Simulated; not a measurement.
Reactions of `C=C[SiH](N)Cl`.

Program: an electronic-structure code. Geometries: PBE0-D4/def2-TZVP. ΔE: electronic, gas phase. CBS: MP2 limit from def2 TZ/QZ plus the TZ coupled-cluster correction, frozen cores. This one scheme is used for every species. Functionals use def2-TZVPP. One conformer a species, not always the lowest.

| reaction | CCSD(T)/CBS(def2) (eV) |
| --- | --- |
| `C=C[SiH](N)Cl` + H₂S → `N[SiH](S)Cl` + `C=C` | -0.56 |
| `C=C[SiH](N)Cl` + `O[SiH3]` → `N[SiH](Cl)O[SiH3]` + `C=C` | -1.24 |
| `C=C[SiH](N)Cl` + HCl → `N[SiH](Cl)Cl` + `C=C` | ? |
| `C=C[SiH](N)Cl` + H₂O → `N[SiH](O)Cl` + `C=C` | -1.02 |
| `C=C[SiH](N)Cl` + `C=C` → `C=C[SiH](Cl)C=C` + NH₃ | 0.60 |

Fill in the missing values. (Estimate.)

The calculation gave: `C=C[SiH](N)Cl` + HCl → `N[SiH](Cl)Cl` + `C=C`: -0.93 eV.

Largest T1 diagnostic: 0.011, for `C=C[SiH](Cl)C=C`.

Wall-clock times of runs on species here: PBE0-D4/def2-TZVP vibrational analysis (11 runs), 0.8 s to 2.9 min each. They ran on 2 to 4 threads of AMD EPYC 7R13 or Arm Neoverse V2 (where recorded), plus one NVIDIA H100 GPU for one of the runs. Some shared hosts and GPUs; development build.
